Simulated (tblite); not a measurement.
C6H4FS (doublet state).
Bonds: F1–C2, C2–C3 (aromatic), C3–C4 (aromatic), C4–C5 (aromatic), C5–S6, C5–C7 (aromatic), C7–C8 (aromatic), C2–C8 (aromatic). Hydrogens: H9 on C3; H10 on C4; H11 on C7; H12 on C8.
Bond orders are those of one Lewis drawing.

Computed with GFN2-xTB (tblite), gas phase: L-BFGS steps from a force-field or distance-geometry start until the largest atomic force falls under 0.01 eV/Å.

Step 4: E = -620.8962 eV
```
atom  x, y, z in Å  |  force x, y, z in eV/Å
F1     -2.7424    0.1140   -0.0936    0.064   0.003   0.000
C2     -1.3996    0.0584   -0.0500    0.075  -0.008   0.007
C3     -0.6711    1.2398   -0.0115   -0.028   0.050   0.012
C4      0.7050    1.1794    0.0353   -0.048   0.049   0.003
C5      1.3655   -0.0578    0.0426   -0.121   0.037  -0.007
S6      3.0805   -0.1298    0.0977    0.012  -0.002   0.002
C7      0.6041   -1.2338    0.0038   -0.062  -0.070  -0.013
C8     -0.7722   -1.1804   -0.0422   -0.026   0.005   0.004
H9     -1.1885    2.1882   -0.0145    0.026  -0.051  -0.007
H10     1.2831    2.0897    0.0685    0.034  -0.013  -0.004
H11     1.1050   -2.1884    0.0079    0.047  -0.019   0.007
H12    -1.3682   -2.0801   -0.0700    0.028   0.018  -0.004
```

Step 5: E = -620.8970 eV
```
atom  x, y, z in Å  |  force x, y, z in eV/Å
F1     -2.7394    0.1142   -0.0936    0.014   0.004   0.000
C2     -1.3977    0.0583   -0.0494    0.058   0.017  -0.001
C3     -0.6710    1.2404   -0.0115   -0.025   0.017   0.016
C4      0.7042    1.1802    0.0359   -0.045   0.037  -0.007
C5      1.3615   -0.0573    0.0419   -0.014   0.010   0.005
S6      3.0782   -0.1297    0.0977   -0.009   0.000   0.000
C7      0.6033   -1.2348    0.0037   -0.036  -0.044  -0.015
C8     -0.7719   -1.1800   -0.0424   -0.038  -0.034   0.008
H9     -1.1879    2.1869   -0.0147   -0.009   0.003  -0.007
H10     1.2835    2.0886    0.0683    0.048   0.014  -0.001
H11     1.1058   -2.1881    0.0081    0.049  -0.028   0.006
H12    -1.3674   -2.0793   -0.0701    0.007   0.004  -0.005
```

Problem. Estimate the geometry and energy of step 6. (The exact step hangs on the optimiser's Hessian estimate; all steps are aligned on step 5, rigid shifts and turns removed.)

Solution. E = -620.8973 eV, largest force 0.043 eV/Å
```
atom  x, y, z in Å  |  force x, y, z in eV/Å
F1     -2.7378    0.1143   -0.0936    0.000   0.006   0.000
C2     -1.3961    0.0587   -0.0491    0.008  -0.011  -0.003
C3     -0.6713    1.2407   -0.0112   -0.018   0.033   0.015
C4      0.7032    1.1811    0.0360    0.005   0.015  -0.007
C5      1.3595   -0.0571    0.0417    0.013  -0.001   0.008
S6      3.0770   -0.1297    0.0977   -0.023   0.002  -0.001
C7      0.6026   -1.2358    0.0035   -0.011  -0.021  -0.011
C8     -0.7724   -1.1804   -0.0423   -0.007  -0.020   0.007
H9     -1.1880    2.1865   -0.0149   -0.026   0.023  -0.006
H10     1.2845    2.0884    0.0682    0.039   0.013  -0.001
H11     1.1069   -2.1885    0.0083    0.038  -0.019   0.004
H12    -1.3670   -2.0790   -0.0703   -0.019  -0.019  -0.005
```

The energy changes by -0.0003 eV. The first-order estimate −F·Δx gives -0.0005 eV and the mean of the old and new forces, exact on a quadratic surface, -0.0003 eV. The step makes an angle of 38° with the force vector and moves no atom by more than 0.002 Å.

The cost below is that of the whole relaxation. Hardware: one thread of an Arm Neoverse V2, shared host with 96 logical CPUs at a one-minute load of 59. Cost: under 0.1 s of wall time.
